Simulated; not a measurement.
The gradient vanishes at this geometry of [Cl3Ge]+ (point group Cs).

```xyz
4

Cl    -1.5688    -0.9760    -0.2617
Ge     0.2551    -0.0672     0.7175
Cl    -0.7860     1.6667    -0.2931
Cl     2.0996    -0.6235    -0.1626
```
Charge +1, spin multiplicity 3.

### Question
A frequency calculation with PBE/def2-TZVP, unrestricted follows. What does it show?

### Answer
Minimum. Modes (cm⁻¹): 92, 118, 167, 278, 347, 431. At this level the state lies 53.3 kcal/mol above the end found at multiplicity 1. At this point <S²> = 2.00.
